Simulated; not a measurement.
Values are calculated unless marked as measured or tabulated.
Kr3+, 33 electrons, occupied as [Ar] 3d9 4s2 4p3 5p1 (not the ground configuration). Code: a radial shooting solver on a logarithmic mesh with Libxc functionals. Model: Dirac Kohn-Sham, PBE, spin-unpolarised, spherical densities, point nucleus; open shells fill j = l - 1/2 first.

Unscreened Slater integrals over Kohn-Sham orbitals (eV). Large and small components are both included. Empty in this configuration: 5p3/2.

integral           value
F0(5p1/2,5p1/2)   6.7605
F0(5p1/2,4p3/2)   8.4219
G2(5p1/2,4p3/2)  0.71416
F0(5p1/2,4p1/2)   8.4409
G0(5p1/2,4p1/2)  0.53716
F0(5p1/2,4s1/2)   8.5559
G1(5p1/2,4s1/2)  0.79183
F0(5p1/2,5p3/2)   6.7242
G2(5p1/2,5p3/2)   3.6576
F0(4p3/2,4p3/2)   15.653
F2(4p3/2,4p3/2)   8.3184
F0(4p3/2,4p1/2)   15.772
G2(4p3/2,4p1/2)   8.3729
F0(4p3/2,4s1/2)   16.501
G1(4p3/2,4s1/2)   11.176
F0(4p3/2,5p3/2)   8.3456
F2(4p3/2,5p3/2)   2.3830
G0(4p3/2,5p3/2)  0.53304
G2(4p3/2,5p3/2)  0.71175
F0(4p1/2,4p1/2)   15.895
F0(4p1/2,4s1/2)   16.646
G1(4p1/2,4s1/2)   11.353
F0(4p1/2,5p3/2)   8.3642
G2(4p1/2,5p3/2)  0.71496
F0(4s1/2,4s1/2)   17.536
F0(4s1/2,5p3/2)   8.4775
G1(4s1/2,5p3/2)  0.81167
F0(5p3/2,5p3/2)   6.6888
F2(5p3/2,5p3/2)   3.6415

The run behind this needed 0.09 s of wall time on one thread (processor not recorded).
